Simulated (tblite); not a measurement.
C4H14O2Si2.
Atom-mapped SMILES: `[CH3:1][CH2:2][Si@@H:3]([O:4][CH3:5])[O:6][SiH2:7][CH3:8]` (hydrogens: H9, H10, H11 on C1; H12, H13 on C2; H14 on Si3; H15, H16, H17 on C5; H18, H19 on Si7; H20, H21, H22 on C8)

Computed with GFN2-xTB (tblite), gas phase: L-BFGS steps from a force-field or distance-geometry start until the largest atomic force falls under 0.01 eV/Å.

Step 108: E = -746.6613 eV
```
atom  x, y, z in Å  |  force x, y, z in eV/Å
C1     -2.1362   -1.2879   -0.1943   -0.004   0.004   0.010
C2     -1.9380   -0.2928   -1.3340    0.018   0.022   0.005
Si3    -0.5894    0.9858   -0.9706    0.005   0.000  -0.005
O4     -0.9977    1.6357    0.4586    0.010   0.021   0.009
C5     -0.1639    2.3723    1.3073    0.012  -0.009   0.009
O6      0.8698    0.2741   -0.8638   -0.005   0.002   0.002
Si7     1.9114   -0.9527   -0.6623    0.025  -0.026   0.014
C8      2.4277   -1.0762    1.1622   -0.015   0.019  -0.006
H9     -1.1968   -1.7785    0.0490    0.011  -0.030  -0.006
H10    -2.8638   -2.0511   -0.4639   -0.025  -0.019  -0.012
H11    -2.4911   -0.7722    0.6942   -0.004   0.005   0.014
H12    -1.6544   -0.8299   -2.2395   -0.009  -0.007   0.005
H13    -2.8865    0.1963   -1.5494    0.002   0.024  -0.004
H14    -0.3667    1.9894   -2.0103   -0.021  -0.008   0.004
H15    -0.0279    3.3876    0.9279   -0.007  -0.005  -0.021
H16     0.8144    1.8950    1.3908    0.012   0.016   0.004
H17    -0.6332    2.4168    2.2905   -0.018  -0.009   0.007
H18     1.2630   -2.1939   -1.0975    0.012  -0.010   0.000
H19     3.0337   -0.5894   -1.5279    0.026  -0.003   0.008
H20     1.5738   -1.2432    1.8139   -0.024   0.000  -0.004
H21     3.1209   -1.8981    1.3171   -0.004   0.008  -0.024
H22     2.9203   -0.1679    1.5012    0.002   0.005  -0.010
```

Step 109: E = -746.6618 eV
```
atom  x, y, z in Å  |  force x, y, z in eV/Å
C1     -2.1313   -1.2944   -0.1959    0.009   0.006   0.004
C2     -1.9394   -0.2933   -1.3318    0.011   0.013   0.000
Si3    -0.5920    0.9884   -0.9740    0.014  -0.015   0.014
O4     -0.9907    1.6332    0.4608    0.005   0.015   0.010
C5     -0.1476    2.3610    1.3079    0.010   0.001   0.013
O6      0.8712    0.2813   -0.8821   -0.002  -0.007   0.000
Si7     1.9077   -0.9477   -0.6634    0.011  -0.015   0.012
C8      2.4082   -1.0602    1.1661   -0.011  -0.002   0.002
H9     -1.1876   -1.7793    0.0424    0.009  -0.035   0.004
H10    -2.8536   -2.0628   -0.4681   -0.016   0.008  -0.004
H11    -2.4869   -0.7842    0.6955   -0.008  -0.005   0.008
H12    -1.6570   -0.8272   -2.2397   -0.017  -0.002   0.002
H13    -2.8900    0.1941   -1.5417    0.003   0.022  -0.009
H14    -0.3763    1.9930   -2.0133   -0.025   0.002  -0.001
H15    -0.0200    3.3811    0.9391    0.002  -0.001  -0.028
H16     0.8326    1.8841    1.3704    0.007   0.026   0.017
H17    -0.6029    2.3955    2.2989   -0.013  -0.031  -0.015
H18     1.2576   -2.1890   -1.0965    0.016  -0.008   0.003
H19     3.0402   -0.5970   -1.5208    0.016   0.004   0.008
H20     1.5473   -1.2154    1.8126   -0.006   0.006  -0.014
H21     3.0925   -1.8884    1.3305   -0.013   0.026  -0.016
H22     2.9074   -0.1540    1.5021   -0.006  -0.008  -0.012
```

Step 110: E = -746.6620 eV
```
atom  x, y, z in Å  |  force x, y, z in eV/Å
C1     -2.1304   -1.2956   -0.1956    0.013   0.004  -0.001
C2     -1.9394   -0.2934   -1.3309    0.004   0.006   0.000
Si3    -0.5915    0.9886   -0.9749    0.015  -0.016   0.017
O4     -0.9882    1.6327    0.4608   -0.002   0.008   0.005
C5     -0.1444    2.3584    1.3086    0.002   0.012   0.006
O6      0.8726    0.2827   -0.8872    0.002  -0.012   0.000
Si7     1.9077   -0.9471   -0.6642    0.004  -0.008   0.007
C8      2.4032   -1.0560    1.1665   -0.008  -0.008   0.003
H9     -1.1860   -1.7804    0.0405    0.005  -0.034   0.006
H10    -2.8524   -2.0648   -0.4682   -0.009   0.021   0.000
H11    -2.4849   -0.7863    0.6970   -0.008  -0.009   0.003
H12    -1.6580   -0.8270   -2.2393   -0.019   0.002   0.003
H13    -2.8903    0.1945   -1.5395    0.007   0.019  -0.009
H14    -0.3776    1.9933   -2.0142   -0.026   0.005  -0.002
H15    -0.0187    3.3798    0.9427    0.003   0.001  -0.028
H16     0.8359    1.8825    1.3669    0.024   0.019   0.022
H17    -0.5979    2.3895    2.3003   -0.013  -0.032  -0.009
H18     1.2566   -2.1879   -1.0972    0.017  -0.009   0.004
H19     3.0433   -0.6002   -1.5193    0.013   0.007   0.009
H20     1.5403   -1.2088    1.8108   -0.002   0.007  -0.012
H21     3.0859   -1.8851    1.3332   -0.013   0.024  -0.010
H22     2.9036   -0.1502    1.5021   -0.007  -0.006  -0.012
```

Step 111: E = -746.6626 eV
```
atom  x, y, z in Å  |  force x, y, z in eV/Å
C1     -2.1274   -1.2979   -0.1941    0.016  -0.004  -0.012
C2     -1.9396   -0.2930   -1.3288   -0.009  -0.008   0.005
Si3    -0.5892    0.9881   -0.9781    0.006  -0.006   0.020
O4     -0.9808    1.6307    0.4599   -0.010  -0.010  -0.011
C5     -0.1370    2.3519    1.3111   -0.011   0.029  -0.014
O6      0.8769    0.2852   -0.9015    0.011  -0.023   0.001
Si7     1.9081   -0.9463   -0.6669   -0.006   0.010  -0.012
C8      2.3906   -1.0454    1.1668   -0.003  -0.020   0.004
H9     -1.1814   -1.7834    0.0363   -0.008  -0.025   0.010
H10    -2.8497   -2.0681   -0.4665    0.005   0.049   0.008
H11    -2.4788   -0.7909    0.7016   -0.002  -0.018  -0.015
H12    -1.6623   -0.8269   -2.2388   -0.020   0.010   0.008
H13    -2.8911    0.1962   -1.5339    0.021   0.011  -0.004
H14    -0.3801    1.9936   -2.0176   -0.029   0.007  -0.002
H15    -0.0161    3.3768    0.9523   -0.001  -0.005  -0.016
H16     0.8445    1.8797    1.3615    0.048   0.007   0.028
H17    -0.5884    2.3719    2.3038   -0.009  -0.023  -0.002
H18     1.2549   -2.1861   -1.0991    0.020  -0.012   0.006
H19     3.0518   -0.6088   -1.5158    0.002   0.011   0.010
H20     1.5219   -1.1917    1.8049    0.006   0.005  -0.006
H21     3.0696   -1.8757    1.3407   -0.014   0.014   0.003
H22     2.8930   -0.1407    1.5014   -0.011   0.003  -0.011
```

Problem. Estimate the geometry and energy of step 112. (The exact step hangs on the optimiser's Hessian estimate; all steps are aligned on step 111, rigid shifts and turns removed.)

Solution. E = -746.6631 eV, largest force 0.060 eV/Å
```
atom  x, y, z in Å  |  force x, y, z in eV/Å
C1     -2.1252   -1.2980   -0.1925    0.013  -0.012  -0.016
C2     -1.9396   -0.2925   -1.3276   -0.012  -0.016   0.011
Si3    -0.5862    0.9869   -0.9804    0.000   0.004   0.010
O4     -0.9754    1.6293    0.4582   -0.008  -0.018  -0.011
C5     -0.1341    2.3486    1.3134   -0.017   0.028  -0.026
O6      0.8807    0.2852   -0.9110    0.010  -0.024  -0.002
Si7     1.9095   -0.9472   -0.6696   -0.006   0.018  -0.021
C8      2.3831   -1.0393    1.1661    0.000  -0.017   0.000
H9     -1.1790   -1.7858    0.0337   -0.016  -0.014   0.011
H10    -2.8492   -2.0678   -0.4631    0.008   0.059   0.009
H11    -2.4735   -0.7920    0.7054    0.005  -0.020  -0.025
H12    -1.6664   -0.8275   -2.2382   -0.018   0.015   0.009
H13    -2.8909    0.1987   -1.5304    0.028   0.004   0.003
H14    -0.3814    1.9932   -2.0204   -0.028   0.004   0.001
H15    -0.0161    3.3757    0.9588   -0.007  -0.011  -0.003
H16     0.8491    1.8799    1.3624    0.051   0.001   0.025
H17    -0.5871    2.3597    2.3054   -0.004  -0.007   0.002
H18     1.2559   -2.1869   -1.1011    0.019  -0.015   0.006
H19     3.0583   -0.6153   -1.5138   -0.004   0.014   0.009
H20     1.5105   -1.1819    1.7993    0.007  -0.002   0.003
H21     3.0608   -1.8691    1.3446   -0.012  -0.003   0.016
H22     2.8855   -0.1347    1.5002   -0.012   0.013  -0.012
```

The energy changes by -0.0005 eV. The first-order estimate −F·Δx gives -0.0007 eV and the mean of the old and new forces, exact on a quadratic surface, -0.0005 eV. The step makes an angle of 81° with the force vector and moves no atom by more than 0.016 Å.

The cost below is that of the whole relaxation. Hardware: one thread of an Arm Neoverse V1, no GPU (shared host). Cost: 1.7 s wall.
